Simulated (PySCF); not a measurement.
PySCF 2.14 calculation with structure optimised with GFN2-xTB and GIAO PBE0/pcSseg-1 shieldings; one conformer, no solvent model, non-relativistic Hamiltonian, equivalent nuclei averaged.

δ = σ(ref) − σ, references computed at the same level: TMS for ¹H (31.72 ppm), ¹³C (186.93 ppm). Shifts are as computed. Against solution values, carbons near 30 ppm lie about +3 ppm off and those near 130 ppm about +5 ppm. Of 1211 compounds with measured shifts, 218 miss one by over three times the rms of a fit or turn the order of signals round; such compounds aren't used in these exercises.

Problem. Order these molecules by the shift of their most deshielded carbon-bound hydrogen, lowest δ first.
A. Cc1pcpc([SiH3])p1
B. Cc1ncnnc1F
C. CO[C@@H]1[SiH2][Si@H](F)[C@H]1C
D. CC=C=CC(C)=O

Solution. C (3.44 ppm, hydrogen on a methyl carbon bonded to O), D (5.78 ppm, hydrogen on a terminal carbon of a cumulated C=C=C unit), B (9.75 ppm, hydrogen on an aromatic CH between two ring heteroatoms), A (11.16 ppm, hydrogen on an aromatic CH).

Problem. Order these molecules by the shift of their most shielded carbon, lowest δ first.
A. Cc1pcpc([SiH3])p1
B. CC=C=CC(C)=O
C. Cc1ncnnc1F

Solution. B (17.3 ppm, allylic methyl carbon), C (21.4 ppm, methyl carbon on an aromatic ring), A (32.3 ppm, methyl carbon on an aromatic ring).

Problem. How many ¹³C and ¹H signals does each give (equivalence by symmetry and fast rotation, but not about amide C–N or C=N bonds)? `Cc1pcpc([SiH3])p1`, `CC=C=CC(C)=O`, `Cc1ncnnc1F`, `CO[C@@H]1[SiH2][Si@H](F)[C@H]1C`

Solution. Cc1pcpc([SiH3])p1: 4 C, 3 H; CC=C=CC(C)=O: 6 C, 4 H; Cc1ncnnc1F: 4 C, 2 H; CO[C@@H]1[SiH2][Si@H](F)[C@H]1C: 4 C, 7 H.

Run times: 4 timed runs behind this (PBE0/pcSseg-1 NMR shielding; inputs of 12 to 19 atoms) took 17 to 78 s of wall time each, on one thread of Arm Neoverse N1 (where recorded). Some hosts were shared with other jobs, which can slow a run.
